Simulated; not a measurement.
Hf(C5H4SeMe)Cl3 (C₆H₇Cl₃HfSe). The state is a singlet with charge 0. Geometry r2SCAN-D4/def2-SVP.

```xyz
18

Hf    1.747   -0.175   -0.059
C    -0.617    0.093    0.676
Se   -1.143    1.897    0.917
C    -1.836    2.235   -0.871
C     0.041   -0.681    1.679
C     0.392   -1.935    1.107
C    -0.032   -1.937   -0.246
C    -0.651   -0.685   -0.520
H    -2.200    3.272   -0.859
H    -2.673    1.557   -1.090
H    -1.030    2.136   -1.611
H     0.243   -0.360    2.702
H     0.922   -2.743    1.613
H     0.114   -2.747   -0.961
H    -1.065   -0.375   -1.479
Cl    3.338   -1.821   -0.662
Cl    2.834    1.053    1.652
Cl    1.618    1.215   -1.987
```

In the def2 sets Hf takes a core potential; there is no spin–orbit coupling. Single mean-field runs in def2-TZVP are fitted with def2-universal-jkfit.

Q: Estimate the orbital energies around the gap (eV) with LDA (SPW92)/def2-TZVP, PBE-D4/def2-TZVP, B97M-V/def2-TZVP, PBE0-D4/def2-SVP, PBE0-D4/def2-TZVP.

A: 
| orbital | LDA (SPW92)/def2-TZVP | PBE-D4/def2-TZVP | B97M-V/def2-TZVP | PBE0-D4/def2-SVP | PBE0-D4/def2-TZVP |
| --- | --- | --- | --- | --- | --- |
| HOMO−9 | -8.57 | -8.40 | -8.76 | -9.80 | -9.76 |
| HOMO−8 | -8.55 | -8.34 | -8.76 | -9.77 | -9.73 |
| HOMO−7 | -8.51 | -8.31 | -8.72 | -9.69 | -9.64 |
| HOMO−6 | -8.29 | -8.09 | -8.54 | -9.52 | -9.51 |
| HOMO−5 | -8.20 | -8.01 | -8.42 | -9.38 | -9.38 |
| HOMO−4 | -8.09 | -7.90 | -8.33 | -9.28 | -9.28 |
| HOMO−3 | -7.61 | -7.43 | -7.88 | -8.78 | -8.79 |
| HOMO−2 | -7.40 | -7.23 | -7.62 | -8.54 | -8.51 |
| HOMO−1 | -6.99 | -6.81 | -7.12 | -8.01 | -7.95 |
| HOMO | -5.72 | -5.55 | -5.82 | -6.57 | -6.56 |
| LUMO | -2.76 | -2.50 | -2.34 | -1.72 | -1.72 |
| LUMO+1 | -2.57 | -2.32 | -2.15 | -1.54 | -1.56 |
| LUMO+2 | -2.27 | -1.99 | -1.82 | -1.19 | -1.16 |
| LUMO+3 | -1.42 | -1.20 | -0.97 | -0.09 | -0.30 |
| LUMO+4 | -0.92 | -0.69 | -0.42 | 0.21 | 0.17 |
| LUMO+5 | -0.80 | -0.57 | -0.29 | 0.35 | 0.30 |

Run times: 5 timed runs behind this (inputs of 18 atoms) needed 5.5 to 21 s of wall time each (median 9 s), on 2 threads of AMD EPYC 7R13, plus one NVIDIA H100 GPU for 4 of the runs. Of these: PBE0-D4/def2-TZVP single point, 7 s on one NVIDIA H100 GPU, with 2 threads; PBE-D4/def2-TZVP single point, 9 s on one NVIDIA H100 GPU, with 2 threads; B97M-V/def2-TZVP single point, 11 s on one NVIDIA H100 GPU, with 2 threads; PBE0-D4/def2-SVP single point, 21 s on 2 threads. The times give a sense of scale, and aren't a controlled comparison. The hosts and some GPUs were shared, so the times are rough. The program was a development build.
